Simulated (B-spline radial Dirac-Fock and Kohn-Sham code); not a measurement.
**Cf: non-radiative channels of the M5 vacancy**

System: neutral californium, 1s2 2s2 2p6 3s2 3p6 3d10 4s2 4p6 4d10 4f14 5s2 5p6 5d10 5f10 6s2 6p6 6d2 (not the ground configuration).

The computed values come from a B-spline atomic structure program: independent-particle rates on relativistic LDA orbitals of the hole state (multipoles up to L = 3, Coulomb Auger matrix elements, transition energies from Dirac-Fock). Kinetic energies are configuration averages from the vacuum level; the two-hole energies are estimated from single-hole states.

```
transition  kinetic energy (eV)  width (meV)  share (%)
   M5-N1N5               1457.7          127        3.1
   M5-N2N5               1646.8          128        3.1
   M5-N1N7               1868.8         74.8        1.8
   M5-N3N5               1985.6          180        4.3
   M5-N4N5               2282.2          262        6.3
   M5-N5N5               2343.2          286        6.9
   M5-N4N7               2695.0          162        3.9
   M5-N5N6               2739.5          252        6.1
   M5-N5N7               2758.1          411        9.9
   M5-N6N7               3151.5          735       17.6
   M5-N5O4               3153.5         52.8        1.3
   M5-N5O5               3167.0         96.5        2.3
   M5-N7N7               3168.7          500       12.0
   M5-N7O5               3580.6         64.2        1.5
   M5-N7O6               3709.2         52.0        1.2
   M5-N7O7               3711.2         63.6        1.5
```

The listed channels hold 83 % of the non-radiative rate. Summed by principal shells, of 4.16 eV in all: MNN 79.6 %, MNO 18.4 %, MOO 1.1 %, MNP 0.7 %.
